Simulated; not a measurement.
Results of a calculation; reference values are marked as such.
All-electron atom: Np32+ in [Kr] 4d10 4f14 5s1.

Level of theory: Dirac Kohn-Sham, BLYP, spin-unpolarised, spherical densities, finite nucleus; Fermi nuclear charge, rms radius 5.7436 fm (a radial shooting solver on a logarithmic mesh with Libxc functionals).

Energy parts (Ry):
total: -56775.2873
kinetic: 69987.3876
electron-nucleus: -142483.5208
Hartree: 16626.2755
exchange-correlation: -905.4296

Orbitals (lengths in bohr, moments of r in powers of bohr; <r^-3> diverges for s and p1/2):
| orbital | occ. | eigenvalue (Ry) | <r> | <r^-3> | <r^4> | <r^2> |
|---|---|---|---|---|---|---|
| 1s1/2 | 2 | -8799.698 | 0.01344 | - | 1.853e-07 | 0.0002542 |
| 2s1/2 | 2 | -1707.632 | 0.05559 | - | 0.00002495 | 0.003734 |
| 2p1/2 | 2 | -1651.874 | 0.04492 | - | 0.00001418 | 0.002562 |
| 2p3/2 | 4 | -1354.652 | 0.05527 | 36800 | 0.00002726 | 0.003724 |
| 3s1/2 | 2 | -483.3967 | 0.1446 | - | 0.0008818 | 0.02409 |
| 3p1/2 | 2 | -457.6484 | 0.1356 | - | 0.0007440 | 0.02158 |
| 3p3/2 | 4 | -388.7253 | 0.1542 | 9208 | 0.001195 | 0.02764 |
| 3d3/2 | 4 | -347.5118 | 0.1328 | 1643 | 0.0007517 | 0.02068 |
| 3d5/2 | 6 | -333.5641 | 0.1382 | 1256 | 0.0008606 | 0.02229 |
| 4s1/2 | 2 | -172.6376 | 0.3117 | - | 0.01715 | 0.1097 |
| 4p1/2 | 2 | -160.8745 | 0.3092 | - | 0.01724 | 0.1088 |
| 4p3/2 | 4 | -142.3625 | 0.3440 | 2516 | 0.02595 | 0.1342 |
| 4d3/2 | 4 | -123.4862 | 0.3381 | 426.1 | 0.02613 | 0.1314 |
| 4d5/2 | 6 | -120.0228 | 0.3481 | 318.1 | 0.02911 | 0.1390 |
| 4f5/2 | 6 | -95.25725 | 0.3303 | 81.08 | 0.02684 | 0.1262 |
| 4f7/2 | 8 | -94.31134 | 0.3350 | 75.96 | 0.02817 | 0.1295 |
| 5s1/2 | 1 | -83.65349 | 0.5965 | - | 0.2129 | 0.3966 |
| 5p1/2 | 0 | -78.56954 | 0.6076 | - | 0.2329 | 0.4129 |
| 5p3/2 | 0 | -72.57546 | 0.6582 | 842.9 | 0.3184 | 0.4842 |
| 6s1/2 | 0 | -50.52208 | 0.9839 | - | 1.516 | 1.075 |

The highest occupied level is 5s1/2 at -1138.2 eV. The density falls to 0.001 e/bohr^3 at r = 1.23 bohr. Summed over all electrons, <r^2> = 4.970 bohr^2, which gives a Langevin (diamagnetic) susceptibility term of -3.94 x 10^-6 cm^3/mol. The electron density at the nucleus is 6.75e+06 e/bohr^3. For comparison, the ionisation energy in NIST's Atomic Spectra Database is 1170 eV (theoretical). In exact Kohn-Sham theory the highest level is minus the ionisation energy; the functional's error, spin-orbit coupling or QED terms that a run lacks, the filling of open shells and the uncertainty of a tabulated value can all part the two.

Beside tabulated values, note that spin-unpolarised runs miss the spin-polarisation part of the exchange energy of open shells.

Time and hardware: the run behind this took 0.15 s (wall time) on one thread (processor not recorded).
